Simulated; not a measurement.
A set of 12 reactions (atomization), with CCSD(T)/CBS values in kJ/mol:

```tsv
reaction	ΔE
`C[NH][InH2]` → C• + 6 H• + In• + N•	2724.3
`[NH2][Cd][NH2]` → Cd (atom) + 4 H• + 2 N•	1903.6
`B1C[SiH2]1` → B• + C• + 5 H• + Si•	2664.6
`BNCO` → B• + C• + 6 H• + N• + O•	3730.8
`F[C](F)(F)[Sn]([Cl])([Cl])[Cl]` → C• + 3 Cl• + 3 F• + Sn•	2670.4
`OC(O)(F)[SiH3]` → C• + F• + 5 H• + 2 O• + Si•	3537.8
`C=NCF` → 2 C• + F• + 4 H• + N•	3102.3
`[NH][SiH](N)F`• → F• + 4 H• + 2 N• + Si•	2777.4
`C1=CC2(C=C1)CC2` → 7 C• + 8 H•	6766.8
`Cc1cncs1` → 4 C• + 5 H• + N• + S•	4740.4
`FCC1=CS1` → 3 C• + F• + 3 H• + S•	3134.0
`O=C1CCSCC1` → 5 C• + 8 H• + O• + S•	6260.1
```

Computed with an electronic-structure code on PBE0-D4/def2-TZVP structures; ΔE is electronic, products minus reactants. CCSD(T)/CBS is the MP2 limit (def2-TZVPP, def2-QZVPP) plus CCSD(T) − MP2 in def2-TZVPP, frozen cores. Small cases extrapolate CCSD(T) itself. Functionals use def2-TZVPP. B3LYP here is the variant with VWN-RPA as its local correlation; programs differ in this. Open shells (•) are unrestricted, without spin–orbit coupling. Spin–orbit coupling would lower the free atoms: a little for B, C, Cl, F, O, S, Si; strongly for In, Sn. def2 core potentials past Kr. Bonds to Cd, In, Sn are less sure, by a few kJ/mol each and by 10 to 20 or more in all where they break to atoms, as the def2 sets lack core-valence functions. Each species was taken in one conformer, which may not be the lowest.

Give the mean, mean absolute and largest difference (level minus CCSD(T)/CBS, kJ/mol) for: PBE-D4, B3LYP-D4, ωB97X-V, ωB97M-V, B2PLYP, PBE, PBE0, HF/def2-TZVPP, SCS-MP2/def2-TZVPP, CCSD/def2-TZVPP, HF/def2-QZVPP, MP2/def2-QZVPP, HF/CBS(def2), CCSD/CBS(def2). (Best estimate.)

The calculation gave: 
```tsv
level	mean	mean absolute	largest
PBE-D4	116.4	116.4	251.0
B3LYP-D4	0.4	18.5	-66.3
ωB97X-V	17.7	17.7	29.7
ωB97M-V	19.3	19.5	38.8
B2PLYP	-38.1	38.1	-84.4
PBE	96.3	96.3	214.9
PBE0	10.6	38.2	103.3
HF/def2-TZVPP	-1086.7	1086.7	-1739.4
SCS-MP2/def2-TZVPP	-55.1	55.1	-81.6
CCSD/def2-TZVPP	-172.9	172.9	-267.8
HF/def2-QZVPP	-1080.2	1080.2	-1733.6
MP2/def2-QZVPP	38.6	47.3	102.6
HF/CBS(def2)	-1079.2	1079.2	-1732.6
CCSD/CBS(def2)	-68.3	68.3	-116.7
```

The largest T1 diagnostic in the set is 0.016, for `C[NH][InH2]` (customary mark 0.02).

CCSD(T)/CBS is a level of theory with its own doubt, and the functionals carry their triple-zeta basis error, so these figures describe this set and don't rank the functionals.

Wall times of runs on species here (7 to 15 atoms): PBE-D4/def2-TZVPP single point (12 runs), 1.6 to 15 s each on 2 to 4 threads, plus one NVIDIA H100 GPU for 3 of the runs; wB97X-V/def2-TZVPP single point (12 runs), 2.5 to 22 s each on 2 to 4 threads, plus one NVIDIA H100 GPU for 3 of the runs; CCSD(T)/def2-QZVPP single point (2 runs), 13 to 30 s each on one NVIDIA H100 GPU, with 2 threads; PBE0-D4/def2-TZVP vibrational analysis (10 runs), 40 s to 3.8 min each on 2 to 4 threads, plus one NVIDIA H100 GPU for 2 of the runs. They ran on various AMD EPYC and Arm Neoverse processors (where recorded). Some hosts and some GPUs were shared, and the program was a development build.
